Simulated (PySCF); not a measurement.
C₅H₆O₂, SMILES C#C[C@H](C)C(=O)O. Heavy atoms are numbered as in [CH:1]#[C:2][C@H:3]([CH3:4])[C:5](=[O:6])[OH:7]. Hydrogens are named by the atom that carries them.

The structure is a stationary point at B3LYP-D3(BJ)/def2-SVP. Other conformers were not sampled.

All values below come from HF/def2-TZVP (PySCF).

ESP charges are fitted to the potential on shells at 1.4 to 2.0 van der Waals radii. Atomic charges (e), one atom of each kind:

```csv
atom,meta-Löwdin,Löwdin,IAO,ESP fit,Mulliken
C1 (CH),-0.21,-0.09,-0.23,-0.48,-0.08
C2,-0.04,-0.08,-0.04,-0.06,-0.15
C3 (CH),-0.08,-0.21,-0.13,0.38,-0.07
C4 (CH3),-0.27,-0.23,-0.35,-0.62,-0.29
C5,0.65,-0.39,0.67,0.64,0.47
O6,-0.53,0.05,-0.54,-0.57,-0.45
O7 (OH),-0.51,0.07,-0.54,-0.65,-0.48
H on C1,0.17,0.13,0.20,0.35,0.21
H on C3,0.13,0.18,0.16,0.04,0.12
H on C4,0.11,0.12,0.14,0.16,0.12
H on O7,0.37,0.21,0.39,0.47,0.36
```

Computed Mayer and Wiberg (Löwdin basis) orders of the bonds:
| bond | Mayer | Wiberg |
|---|---|---|
| C1–C2 | 2.85 | 2.97 |
| C2–C3 | 1.14 | 1.20 |
| C3–C4 | 1.00 | 1.19 |
| C3–C5 | 0.97 | 1.06 |
| C5–O6 | 1.99 | 2.67 |
| C5–O7 | 1.18 | 1.75 |
